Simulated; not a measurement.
`BB(C)F` + `N[AsH2]` → `B[AsH]N` + `CBF` at 600 K and 1 bar (cleavage of the B–B bond).

Gas-phase electronic energies from the program, PBE0-D4/def2-TZVP geometries. CCSD(T)/CBS adds triple-zeta CCSD(T) − MP2 to the extrapolated MP2 energy (def2 sets, frozen cores). This one scheme is used for every species. For As outer-core shells are correlated without core-valence functions, which leaves a few kJ/mol of doubt a bond. Scalar relativity is left out up to krypton. One conformer a species, not always the lowest.

| species | CCSD(T)/CBS energy (Eh) | H − E (kJ/mol) | S (J/(mol·K)) |
| --- | --- | --- | --- |
| `BB(C)F` | -190.46407 | 215.7 | 392.5 |
| `N[AsH2]` | -2292.09958 | 143.7 | 315.6 |
| `B[AsH]N` | -2317.47891 | 191.3 | 375.0 |
| `CBF` | -165.10297 | 171.6 | 328.0 |

H − E and S are ideal-gas, rigid-rotor, harmonic terms from PBE0-D4/def2-TZVP, for one conformer and one mirror image of each species. 1 Eh = 2625.50 kJ/mol, R = 8.31446 J/(mol·K).

Problem. By hand: ΔE, ΔH, ΔS and ΔG.

Solution. ΔE = (-2317.47891) + (-165.10297) − (-190.46407) − (-2292.09958) = -0.01823 Eh = -47.9 kJ/mol. Δ(H − E) = 191.3 + 171.6 − 215.7 − 143.7 = 3.5, so ΔH = -44.4 kJ/mol. ΔS = 375.0 + 328.0 − 392.5 − 315.6 = -5.1 J/(mol·K). ΔG = -44.4 − 600 × (-5.1)/1000 = -41.3 kJ/mol.

Problem. By hand: the equilibrium constant, and the temperature at which ΔG would vanish if ΔH and ΔS stayed fixed.

Solution. log₁₀ K = −ΔG/(RT ln 10) = 3.6. ΔG = 0 at ΔH/ΔS = 8706 K, far beyond where these terms or the molecules hold.

The number of gas molecules stays the same, so ΔS is small and ΔH decides. A doubt of 5 kJ/mol in ΔE shifts log₁₀ K by 0.4 here. Other conformers and mirror images would add mixing entropy, several J/(mol·K) or more a flexible species. Modes under 60 cm⁻¹, often nearly free rotors, make the harmonic entropy too high. These are equilibria of isolated gas molecules and say nothing of rates. Largest T1 diagnostic: 0.014 (customary marks: 0.02 for closed shells, 0.045 for open ones).

Wall-clock times of runs on species here (6 to 9 atoms): PBE0-D4/def2-TZVP relaxation (4 runs), 14 to 20 s each; PBE0-D4/def2-TZVP vibrational analysis (4 runs), 45 to 77 s each. They ran on 2 threads of various AMD EPYC, Arm Neoverse and Intel Xeon processors. The hosts were shared with other jobs. The program was a development build.
